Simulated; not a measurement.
The gradient vanishes at this geometry of WOF4.

```xyz
6

W     -0.0019    -0.0198     0.0001
O      1.8024     0.0298    -0.0005
F      0.6346     1.8392     0.0003
F     -1.5072     1.1504    -0.0001
F     -1.5385    -1.1664    -0.0002
F      0.6107    -1.8332     0.0004
```
Charge 0, spin multiplicity 1.

### Question
Is this stationary point a minimum or a saddle point for PBE/def2-TZVP with def2 ECPs, restricted as run? Give the evidence from the Hessian.

### Answer
Saddle of order 2, 252i, 208i cm⁻¹. Harmonic wavenumbers (cm⁻¹): 252i, 208i, 117, 202, 285, 407, 425, 520, 559, 615, 624, 778. The lowest imaginary mode moves mainly O2, F6, F3. Stepping along it and relaxing lowers the energy by 154.8 kcal/mol: the bonds are kept, in a shape that is square pyramidal, O at the apex, trans F/F, F/F (that point against this one: O–W 1.69 against 1.81 Å; F–W 1.87 against 1.91/1.92/1.96 Å; sorted bond angles differing by up to 56°), and the point group is then C4v (minimum). Spin–orbit coupling is left out, which matters for heavy atoms.
